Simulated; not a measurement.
The nobelium ion No100+, configuration [He]. Calculated with a radial shooting solver on a logarithmic mesh with Libxc functionals: scalar-relativistic Kohn-Sham, BLYP, spin-polarised, spherical densities, finite nucleus; Fermi nuclear charge, rms radius 5.9 fm (estimated from 0.836 A^(1/3) + 0.57 fm).

Radial electron density D(r) = 4 pi r^2 rho(r):

r (bohr)   D(r) (e/bohr)
0.0009499          30.43
0.001021           33.06
0.001097           35.89
0.001179           38.91
0.001267           42.13
0.001362           45.55
0.001463           49.17
0.001572           52.99
0.00169            57.02
0.001816           61.24
0.001967           66.14
0.002114           70.73
0.002272           75.47
0.002442           80.32
0.002624           85.27
0.00282            90.28
0.00303            95.29
0.003256           100.3
0.0035             105.1
0.003761           109.8
0.004042           114.3
0.004343           118.4
0.004668           122.1
0.005056           125.6
0.005434           128.2
0.005839           130.0
0.006275           131.1
0.006744           131.3
0.007247           130.6
0.007788           128.9
0.00837            126.2
0.008995           122.4
0.009666           117.7
0.01039            112.0
0.01116            105.4
0.012              98.05
0.013              89.15
0.01397            80.67
0.01501            71.93
0.01613            63.14
0.01733            54.49
0.01863            46.18
0.02002            38.38
0.02151            31.23
0.02312            24.85
0.02484            19.30
0.0267             14.60
0.02869            10.74
0.03108            7.373
0.0334             5.077
0.0359             3.376
0.03858            2.162
0.04146            1.329
0.04455           0.7827
0.04788           0.4398

D(r) has 1 maximum, at r = 0.00664 bohr.

Timing: the run behind this needed 0.06 s on one thread (processor not recorded).
